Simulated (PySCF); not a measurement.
Al(F)(Cl)2(OH2) (AlCl2FH2O), SMILES O.[F][Al]([Cl])[Cl] (of its parts, which are bonded in the computed structure), neutral, multiplicity 1. Atoms are numbered in the order given.

```xyz
7

Al     0.2644    -0.0915    -0.0569
F      1.7467    -0.8730    -0.0575
Cl    -0.2505     0.9755     1.6919
Cl    -0.4537     0.6098    -1.8925
O     -0.7354    -1.7236     0.3752
H     -1.1796    -1.6384     1.2346
H     -0.1235    -2.4759     0.4303
```
Charge 0, spin multiplicity 1.

The structure is a stationary point at ωB97X-D3(BJ)/def2-SVP.

Two levels are set side by side: PBE/pcSseg-1 (PySCF) and PBE0/pcSseg-1 (PySCF). GIAO shifts against CFCl3 (¹⁹F), H2O (¹⁷O), HCl (³⁵Cl), TMS (¹H) at the same level; non-relativistic, no solvent, atoms listed together averaged. Without spin–orbit terms, shifts of atoms bonded to Cl or Br come out too high at both levels. Differences are taken from unrounded values.

| quantity | PBE0 | PBE | PBE minus PBE0 |
|---|---|---|---|
| δ(¹⁹F) of F2 (ppm) | -175.1 | -189.2 | -14.2 |
| δ(¹⁷O) of O5 (ppm) | 52.5 | 58.5 | 6.0 |

Rough cost on one machine, each run with all the roots and properties that it gave: PBE0 against PBE within a factor of 2.
